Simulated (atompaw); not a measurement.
# hafnium PAW (atompaw): all-electron and pseudo phase curves

Hf (Z = 72), PAW, made with atompaw 4.2.0.5 (LDA (PW92), scalar-relativistic). Core [Kr] 4d10 4f14 5s2, reference 5p6 5d2.5 6s1.5 6p0. Waves: 6s (bound): rc 2.80 bohr; 6s channel at 0.25 Ry: rc 2.80 bohr; 5p (bound): rc 1.60 bohr; 6p (bound, empty): rc 2.70 bohr; 5d (bound): rc 2.80 bohr; 5d channel at 0.65 Ry: rc 2.80 bohr. Local part: bessel scheme, radius 2.20 bohr. Core correction: smooth core density matched at 1.36 bohr. Augmentation charge: sinc compensation charge, radius 2.80 bohr; PAW radius 2.80 bohr; waves and projectors: custom rrkj gramschmidtortho.

The phase is arctan(r·u′/u) with u = r·R(r), unwrapped; energies in Ry, scanned from -5 to 5 Ry. A pole is an energy at which the radial function vanishes at the test radius. The pseudo phase is shifted by a multiple of π to meet the all-electron one at the reference energy, and phase errors are pseudo minus all-electron; the curves can meet again beyond the range given. Levels narrower than the energy grid can be missing from the lists of poles.

```json
{"channel": "s", "radius (bohr)": "2.81", "reference energy (Ry)": "-0.37", "poles, all-electron": "-4.85, 1.95", "poles, pseudo": "1.86, 2.52", "unbroken range about the reference energy with phases within 0.05 rad": "-4.8 to 2.2", "phase error 1 Ry above the reference energy (rad)": "-0.000"}
{"channel": "p", "radius (bohr)": "2.81", "reference energy (Ry)": "-0.10", "poles, all-electron": "-2.49, 3.44", "poles, pseudo": "-2.49, 2.96", "unbroken range about the reference energy with phases within 0.05 rad": "below 3.3", "phase error 1 Ry above the reference energy (rad)": "-0.036"}
{"channel": "d", "radius (bohr)": "2.81", "reference energy (Ry)": "-0.18", "poles, all-electron": "0.47", "poles, pseudo": "0.47", "unbroken range about the reference energy with phases within 0.05 rad": "the whole range", "phase error 1 Ry above the reference energy (rad)": "+0.000"}
```

Phases in the p channel:

```
E (Ry)  all-electron  pseudo
 -5.00         1.396   1.395
 -4.76         1.390   1.389
 -4.52         1.383   1.382
 -4.28         1.375   1.374
 -4.04         1.366   1.365
 -3.80         1.355   1.354
 -3.56         1.341   1.339
 -3.32         1.319   1.318
 -3.08         1.282   1.280
 -2.84         1.171   1.169
 -2.60        -1.114  -1.114
 -2.36        -1.677  -1.678
 -2.12        -1.748  -1.750
 -1.88        -1.785  -1.786
 -1.64        -1.815  -1.816
 -1.40        -1.843  -1.845
 -1.16        -1.875  -1.876
 -0.92        -1.912  -1.913
 -0.68        -1.959  -1.960
 -0.44        -2.022  -2.022
 -0.20        -2.112  -2.112
  0.04        -2.249  -2.249
  0.28        -2.478  -2.481
  0.52        -2.872  -2.885
  0.76        -3.421  -3.452
  1.00        -3.889  -3.926
  1.24        -4.172  -4.207
  1.48        -4.338  -4.371
  1.72        -4.443  -4.474
  1.96        -4.515  -4.546
  2.20        -4.567  -4.599
  2.44        -4.607  -4.641
  2.68        -4.639  -4.676
  2.92        -4.666  -4.707
  3.16        -4.689  -4.735
  3.40        -4.709  -4.763
  3.64        -4.728  -4.791
  3.88        -4.746  -4.821
  4.12        -4.763  -4.855
  4.36        -4.780  -4.896
  4.60        -4.798  -4.950
  4.84        -4.816  -5.026
```

Time and hardware: the atompaw run behind this needed 30 s (wall time) on one thread (processor not recorded).
